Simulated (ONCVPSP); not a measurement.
Before and after: ONCV potential for plutonium

ONCVPSP 4.0.1 input, shortened (lines: element, Z, core and valence counts, functional; n l f; lmax; l rc ep ncon nbas qcut; lloc lpopt rc5 dvloc0; l nproj debl; icmod fcfact rcfact), LDA (Perdew-Wang 92), non-relativistic:

```
  Pu 94.00   13    3  -001012      upf
    1    0    2.00
    2    0    2.00
    2    1    6.00
    3    0    2.00
    3    1    6.00
    3    2   10.00
    4    0    2.00
    4    1    6.00
    4    2   10.00
    4    3   14.00
    5    0    2.00
    5    1    6.00
    5    2   10.00
    5    3    6.00
    6    0    2.00
    6    1    6.00
    3
    0    2.95    0.00    4    7    3.60
    1    1.85    0.00    3    8    3.80
    2    2.50    0.17    3    6    4.60
    3    1.25    0.00    3    8    9.80
    4    5    1.00    3.00
    0    2    3.50
    1    2    1.50
    2    3    1.60
    3    2    0.70
    1    0.40    0.00
```

In the s channel the program set the typed energies aside and used -1.743, 0.050 Ha. In the d channel the program set the typed energies aside and used 0.050, 1.650, 3.250 Ha. In the f channel the program set the typed energies aside and used -0.759, 0.250 Ha.

All-electron outer shells of the reference configuration (LDA (PZ), non-relativistic, ld1.x):

```json
{"shell": "6p", "level (eV)": "-33.29", "outermost node (bohr)": "0.90", "outermost maximum (bohr)": "1.64"}
{"shell": "5f", "level (eV)": "-20.64", "outermost node (bohr)": "0.41", "outermost maximum (bohr)": "0.95"}
```

Change: all radii but the core radius scaled by about 1.30 (s 3.82, p 2.40, d 3.24, f 1.62 bohr); local potential polynomial inside 1.30 bohr (lpopt 5, dvloc0 3 Ha). In the s channel the program set the typed energies aside and used -1.743, 0.050 Ha. In the d channel the program set the typed energies aside and used -0.512, 1.088, 2.688 Ha. In the f channel the program set the typed energies aside and used -0.759, 0.250 Ha.

Cutoffs: the cutoffs (Ha) at which the residual kinetic energy of the hardest occupied pseudo-wave falls to 1 and 0.1 mHa per electron; they do not see the model core or the augmentation charge, which bear on the density cutoff. Errors are all-electron minus pseudo energies relative to the spin-unpolarised reference configuration.

Problem. How do hardness, ghosts and transferability respond?

Solution. The potential gets softer (50 Ha and 186 Ha → 40 Ha and 44 Ha); the bound ghosts move from p, s to s; of the 4 tests that both files solve, the error grows in 4 and shrinks in 0 by more than 15 % and 0.3 meV (median size 8.6 → 29.9 meV). A larger radius leaves more room for a smooth pseudo-wave, so fewer plane waves are needed. More of the atom is replaced by a form fitted at one configuration, so other configurations suffer.

| quantity | base | changed |
| --- | --- | --- |
| cutoff, loose | 50 Ha | 40 Ha |
| cutoff, tight | 186 Ha | 44 Ha |
| loose cutoff by channel | s 4.1 Ha, p 41 Ha, f 50 Ha | s 2.9 Ha, p 4.3 Ha, f 40 Ha |
| bound ghosts | s, p | s |
| GHOST(+) flags under 300 eV | s at 41.5 eV, d at 112.0 eV | p at 30.4 eV |
| error for 5f6 6s2 6p6 7s2, meV [ΔE -15.60 eV] | +9.6 | +33 |
| error for 5f6 6s2 6p6 7s1, meV [ΔE -10.09 eV] | +6.1 | +21 |
| error for 5f5 6s2 6p6, meV [ΔE 27.73 eV] | +8.7 | +111 |
| error for 5f6 6s2 6p6 6d0.5 7s1.5, meV [ΔE -15.30 eV] | +8.5 | +27 |
| rms error of d²Exc/dni dnj with the model core, mHa | 2.27 | 2.83 |

 A true bound ghost makes a file unfit for plane-wave use even where its test errors are small: the radial tests pick states by their node count and pass the ghost by.

Run times: of two timed runs behind this, the shorter needed 7.2 s of wall time and the longer 7.9 s, on one thread (processor not recorded).
